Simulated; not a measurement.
A nudged elastic band was laid between two geometries of AlH6N2P (10 atoms, charge 0, multiplicity 1).

Level of theory: RKS B3LYP-D4/6-31G.

```
movable images  : 5
climbing image  : yes
spring          : 5.0 eV/Å²
optimiser       : quadratic models (default)
start path      : through a guess of the saddle point
force threshold : 0.05 eV/Å
iteration limit : 60
end points      : relaxed
```

Image 0:

```xyz
10
Properties=species:S:1:pos:R:3
N -1.152 2.074 -0.110
Al -0.794 0.435 0.530
N 0.549 -0.501 -0.239
P 1.022 -2.147 0.303
H -1.886 2.664 0.259
H -0.663 2.529 -0.870
H -1.637 -0.167 1.734
H 1.086 -0.120 -1.012
H 1.089 -2.834 -0.982
H 2.469 -1.984 0.391
```

Image 6:

```xyz
10
Properties=species:S:1:pos:R:3
N -1.163 2.001 -0.054
Al -0.573 0.358 0.359
N 0.796 -0.360 -0.577
P 1.572 -1.975 -0.368
H -1.926 2.454 0.434
H -0.792 2.592 -0.787
H -1.239 -0.477 1.538
H 1.244 0.139 -1.336
H 1.778 -1.971 1.073
H 0.385 -2.813 -0.279
```

Task: Which bonds break or form, and what moves?

Result: No bond is made or broken. The dihedral Al2–N3–P4–H9 goes from 132 to -48°.

Task: What energy profile does the band end with?

Result: It converged. The highest image is number 3 of 0 to 6, 4.5 kcal/mol above the first end and 4.6 kcal/mol above the last; the last end lies 0.1 kcal/mol below the first. A vibrational analysis at the climbing image gives one clearly imaginary mode, 221i cm⁻¹: a first-order saddle point. Limits of this set-up: no polarisation functions.

| image | path coordinate (Å) | energy (kcal/mol) | dihedral Al2–N3–P4–H9 (°) |
| --- | --- | --- | --- |
| 0 | 0.00 | 0.0 | 132 |
| 1 | 0.72 | 0.9 | 157 |
| 2 | 1.44 | 3.2 | -177 |
| 3 | 2.17 | 4.5 | -150 |
| 4 | 3.08 | 2.6 | -114 |
| 5 | 3.99 | 0.4 | -77 |
| 6 | 4.90 | -0.1 | -48 |

Task: What is the geometry of the highest image?

Result: 
```xyz
10
Properties=species:S:1:pos:R:3
N -1.079 2.097 -0.104
Al -0.584 0.500 0.550
N 0.329 -0.637 -0.508
P 0.764 -2.365 -0.120
H -1.574 2.793 0.439
H -0.911 2.419 -1.048
H -0.923 0.083 2.048
H 0.573 -0.394 -1.463
H 1.992 -2.422 -0.908
H 1.496 -2.125 1.118
```

Task: What are the harmonic wavenumbers there?

Result: 221i, 82, 128, 239, 289, 486, 519, 556, 627, 648, 788, 794, 857, 897, 950, 1079, 1267, 1638, 1923, 2179, 2213, 3585, 3592, 3690 cm⁻¹.

Run time: 3.3 min on 1 thread of Arm Neoverse V2 (shared host), peak memory 0.13 GiB.
